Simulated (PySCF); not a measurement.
# Deprotonation sites of `C=C/C(C)=N\NC` (C5H10N2)

System: `C=C/C(C)=N\NC` (C5H10N2). Non-hydrogen atoms are numbered in `[CH2:1]=[CH:2]/[C:3]([CH3:4])=[N:5]\[NH:6][CH3:7]`.

Energies: B3LYP-D3(BJ)/ma-def2-SVP (PySCF, density fitting, integration grid level 2) on GFN2-xTB structures. The prefix ma- adds one diffuse s and one diffuse p function on all atoms but H. Zero-point and thermal terms (298.15 K, 1 bar) come from unscaled GFN2-xTB harmonic frequencies, with soft modes damped to free rotors in the entropy.

| site | product | ΔH(acid) / kJ/mol | ΔG(acid) / kJ/mol | gas share | above best in toluene / kJ/mol | above best in THF / kJ/mol |
| --- | --- | --- | --- | --- | --- | --- |
| N6 (amine nitrogen) | `C=CC(C)=N[N-]C` | 1503 | 1471 | > 99.9 % | 0.0 | 0.0 |
| C4 (methyl carbon) | `C=CC([CH2-])=NNC` | 1614 | 1583 | < 0.1 % | 98.6 | 87.6 |
| C7 (methyl carbon) | `C=CC(C)=NN[CH2-]` | 1630 | 1599 | < 0.1 % | 131.3 | 132.6 |
| C2 (alkene carbon) | `C=[C-]C(C)=NNC` | 1634 | 1600 | < 0.1 % | 121.0 | 115.9 |
| C1 (alkene carbon) | `[CH-]=CC(C)=NNC` | 1653 | 1620 | < 0.1 % | 133.0 | 122.6 |

ΔH and ΔG refer to AH → A⁻ + H⁺ in the gas phase. Shares are Boltzmann weights among the listed products; an error of 10 kJ/mol changes a ratio about 56-fold. Sites whose products fell apart, merged with another or lost in a GFN2-xTB screen aren't listed. Values in solvent are IEF-PCM free energies relative to the most favourable product.

Of the listed sites N6 (amine nitrogen) is favoured in the gas phase, 112 kJ/mol ahead of C4 in free energy.

In toluene the product from N6 is solvated 115 kJ/mol more strongly than the parent (electrostatics only).

In THF the product from N6 is solvated 176 kJ/mol more strongly than the parent (electrostatics only).

Note: ma-def2-SVP is a small basis, whose errors can reach tens of kJ/mol; the order of C4 and C7, of C7 and C2, of C2 and C1 is undecided: the gaps lie inside the method's error (some 20 kJ/mol, one structure a species); one E/Z form of each vinyl-type anion was tried, and another may lie lower.

Timing: the PySCF run behind this (17 atoms in its input) took 7 min on one thread of AMD EPYC 7571, with a peak memory of 0.75 GiB. The host was shared with other jobs, which can slow a run.
